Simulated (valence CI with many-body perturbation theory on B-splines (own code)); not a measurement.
# Es XCIV: electric-dipole lines

Calculated by configuration interaction combined with many-body perturbation theory (CI+MBPT): four valence electrons over a frozen Dirac-Fock core [He], radial functions for each j: 11 s, 11 p, 10 d, 8 f, 5 g, 2 h, with the one-electron correlation potential Σ1 (screened to all orders), the two-electron term Σ2, the three-electron term Σ3, Breit, model QED; selected single and double excitations, second order for the rest, scaled by the run's own slope (own B-spline code, finite nucleus).

No measured spectrum was set against this ion. As an estimate, large intervals hold to a few tenths of a per cent, small ones and those within an open d or f shell to about a per cent. Among the levels kept, up to 990 cm⁻¹ of a level comes from second order outside the variational space, and about a tenth of that is noise between levels of different J, which matters for small intervals.

Lines 151 to 200 of 584 in falling wavelength, among levels below 254310 × 10³ cm⁻¹, chosen from the strongest by gf and those to the six lowest levels. Wavelengths and rates use the calculated energies. Electric multipoles are in the length gauge, E1 and E2 with the static RPA response of the core. Weak lines are less certain than strong ones. Lines between different terms over intervals too small for the method are left out, as are lines whose strength nearly cancels. Where a level lies close to another of its J and parity, the split of strength between their lines is uncertain. The highest levels of a list are the least certain.

Levels are named by their leading jj configuration (3d3/2^4 stands for four electrons in 3d with j = 3/2), which in mixed levels can hold well under half, so a name can repeat and another be missing. Letters in brackets count levels of one name in rising energy.

```tsv
λ vac (Å)	Upper	Lower	A (s⁻¹)	S (a.u.) with core polarisation	S without
6.618	(2s 2p1/2 2p3/2 3d3/2) J=2 [d]	(2s 2p1/2 2p3/2 3p1/2) J=1 [b]	3.10e+12	2.22e-03	2.22e-03
6.610	(2s 2p1/2 2p3/2 3p3/2) J=1 [c]	(2s 2p1/2 2p3/2 3s) J=1 [c]	9.96e+12	4.26e-03	4.26e-03
6.604	(2s 2p1/2^2 3p3/2) J=2	(2s 2p1/2^2 3s) J=1	2.83e+13	2.01e-02	2.01e-02
6.600	(2s 2p1/2^2 4d5/2) J=3	(2p1/2^2 2p3/2 3s) J=2	1.48e+12	1.47e-03	1.47e-03
6.598	(2s^2 2p1/2 3p3/2) J=2	(2s^2 2p1/2 3s) J=1	3.35e+13	2.37e-02	2.38e-02
6.598	(2s 2p1/2 2p3/2 3p3/2) J=2 [d]	(2s 2p1/2 2p3/2 3s) J=2 [c]	9.34e+12	6.62e-03	6.62e-03
6.594	(2s 2p1/2 2p3/2 3p3/2) J=1 [a]	(2s 2p1/2 2p3/2 3s) J=2 [a]	6.01e+12	2.55e-03	2.55e-03
6.592	(2s 2p1/2 2p3/2 3p3/2) J=0 [a]	(2s 2p1/2 2p3/2 3s) J=1 [a]	2.83e+13	3.99e-03	4.00e-03
6.591	(2s^2 2p1/2 3p3/2) J=1	(2s^2 2p1/2 3s) J=1	1.15e+13	4.86e-03	4.86e-03
6.587	(2s 2p1/2 2p3/2 3p3/2) J=1 [d]	(2s 2p1/2 2p3/2 3s) J=1 [c]	3.57e+12	1.51e-03	1.51e-03
6.585	(2s 2p1/2 2p3/2 3d5/2) J=3 [c]	(2p1/2^2 2p3/2 3s) J=2	3.47e+12	3.42e-03	3.42e-03
6.583	(2p1/2^2 2p3/2 3p3/2) J=2	(2p1/2^2 2p3/2 3s) J=2	8.50e+12	5.99e-03	5.99e-03
6.583	(2s 2p1/2 2p3/2 3p3/2) J=1 [d]	(2s 2p1/2 2p3/2 3s) J=2 [c]	3.27e+12	1.38e-03	1.38e-03
6.581	(2s^2 2p1/2 3p3/2) J=1	(2s^2 2p1/2 3s) J=0	2.28e+13	9.60e-03	9.60e-03
6.563	(2s 2p1/2 2p3/2 3p3/2) J=2 [b]	(2s 2p1/2 2p3/2 3s) J=3	6.73e+12	4.69e-03	4.70e-03
6.563	(2s 2p1/2 2p3/2 3p3/2) J=0 [b]	(2s 2p1/2 2p3/2 3s) J=1 [b]	2.66e+13	3.71e-03	3.71e-03
6.561	(2s 2p1/2 2p3/2 3d3/2) J=2 [b]	(2s 2p1/2 2p3/2 3p1/2) J=2 [a]	2.04e+12	1.42e-03	1.42e-03
6.555	(2s 2p1/2 2p3/2 3p3/2) J=1 [c]	(2s 2p1/2 2p3/2 3s) J=0	1.87e+13	7.80e-03	7.80e-03
6.545	(2s^2 2p3/2 3p3/2) J=2	(2s^2 2p3/2 3s) J=1	1.76e+13	1.22e-02	1.22e-02
6.541	(2s 2p1/2^2 3p3/2) J=1	(2s 2p1/2^2 3s) J=1	1.17e+13	4.87e-03	4.87e-03
6.540	(2s 2p1/2 2p3/2 3p3/2) J=2 [d]	(2s 2p1/2 2p3/2 3s) J=1 [b]	1.53e+13	1.05e-02	1.05e-02
6.536	(2s 2p1/2 2p3/2 3d5/2) J=2 [d]	(2p1/2^2 2p3/2 3s) J=1	6.49e+12	4.47e-03	4.47e-03
6.525	(2s 2p1/2 2p3/2 3p3/2) J=1 [d]	(2s 2p1/2 2p3/2 3s) J=1 [b]	2.16e+13	8.87e-03	8.87e-03
6.521	(2s 2p1/2 2p3/2 3p3/2) J=2 [a]	(2s 2p1/2 2p3/2 3s) J=2 [a]	1.11e+13	7.61e-03	7.61e-03
6.508	(2s 2p1/2 2p3/2 3d3/2) J=1 [b]	(2s 2p1/2 2p3/2 3p1/2) J=2 [a]	4.66e+12	1.90e-03	1.90e-03
6.506	(2s 2p1/2 2p3/2 3p3/2) J=3 [b]	(2s 2p1/2 2p3/2 3s) J=3	1.90e+13	1.81e-02	1.81e-02
6.497	(2s^2 2p3/2 3p3/2) J=2	(2s^2 2p3/2 3s) J=2	1.75e+13	1.19e-02	1.19e-02
6.487	(2s 2p1/2 2p3/2 3d5/2) J=2 [d]	(2p1/2^2 2p3/2 3s) J=2	6.28e+12	4.23e-03	4.23e-03
6.462	(2s^2 2p1/2 3d5/2) J=2	(2s 2p1/2^2 3s) J=1	5.50e+12	3.66e-03	3.66e-03
6.444	(2p1/2^2 2p3/2 3p3/2) J=0	(2p1/2^2 2p3/2 3s) J=1	3.51e+13	4.64e-03	4.64e-03
6.427	(2s 2p1/2 2p3/2 3p3/2) J=2 [b]	(2s 2p1/2 2p3/2 3s) J=2 [a]	5.17e+12	3.39e-03	3.39e-03
6.401	(2s^2 2p3/2 3p3/2) J=0	(2s^2 2p3/2 3s) J=1	3.72e+13	4.82e-03	4.82e-03
6.357	(2s 2p1/2 2p3/2 3p3/2) J=3 [c]	(2s 2p1/2 2p3/2 3s) J=2 [b]	3.75e+12	3.33e-03	3.33e-03
6.233	(2s 2p1/2 2p3/2 3p3/2) J=1 [d]	(2s 2p1/2 2p3/2 3s) J=2 [b]	3.73e+12	1.34e-03	1.34e-03
2.375	(2s^2 2p3/2^2) J=2	(2s 2p1/2^2 2p3/2) J=1	8.75e+11	2.89e-05	2.90e-05
2.331	(2s^2 2p3/2^2) J=0	(2s 2p1/2^2 2p3/2) J=1	1.90e+12	1.19e-05	1.19e-05
2.316	(2s^2 2p3/2^2) J=2	(2s 2p1/2^2 2p3/2) J=2	9.37e+11	2.87e-05	2.87e-05
2.302	(2s 2p1/2^2 4p1/2) J=1	(2s 2p1/2^2 3d3/2) J=2	8.71e+13	1.57e-03	1.57e-03
2.301	(2s 2p1/2^2 4p1/2) J=0	(2s 2p1/2^2 3d3/2) J=1	1.07e+14	6.44e-04	6.44e-04
2.300	(2s 2p1/2^2 4s) J=1	(2s^2 2p1/2 3d5/2) J=2	3.67e+13	6.62e-04	6.62e-04
2.300	(2s^2 2p1/2 4p1/2) J=0	(2s^2 2p1/2 3d3/2) J=1	1.04e+14	6.25e-04	6.25e-04
2.298	(2s^2 2p1/2 4p1/2) J=1	(2s^2 2p1/2 3d3/2) J=2	8.97e+13	1.61e-03	1.61e-03
2.290	(2s 2p1/2^2 4s) J=1	(2s 2p1/2^2 3p3/2) J=1	4.85e+13	8.62e-04	8.62e-04
2.284	(2s^2 2p1/2 4s) J=0	(2s^2 2p1/2 3p3/2) J=1	2.95e+14	1.74e-03	1.74e-03
2.283	(2s^2 2p1/2 4s) J=1	(2s^2 2p1/2 3p3/2) J=1	4.89e+13	8.61e-04	8.61e-04
2.283	(2s 2p1/2^2 4s) J=1	(2s 2p1/2^2 3p3/2) J=2	2.03e+14	3.58e-03	3.58e-03
2.283	(2s 2p1/2^2 4s) J=0	(2s 2p1/2^2 3p3/2) J=1	2.96e+14	1.74e-03	1.74e-03
2.282	(2s^2 2p1/2 4s) J=1	(2s^2 2p1/2 3p3/2) J=2	2.47e+14	4.35e-03	4.35e-03
2.179	(2s 2p1/2^2 4p3/2) J=1	(2s 2p1/2^2 3d5/2) J=2	4.54e+13	6.95e-04	6.95e-04
2.176	(2s^2 2p1/2 4p3/2) J=1	(2s^2 2p1/2 3d5/2) J=2	4.13e+13	6.29e-04	6.29e-04
```

Cost: the run behind this needed 1.7 min (wall time) on one thread of Arm Neoverse V1. The host was shared with other jobs.
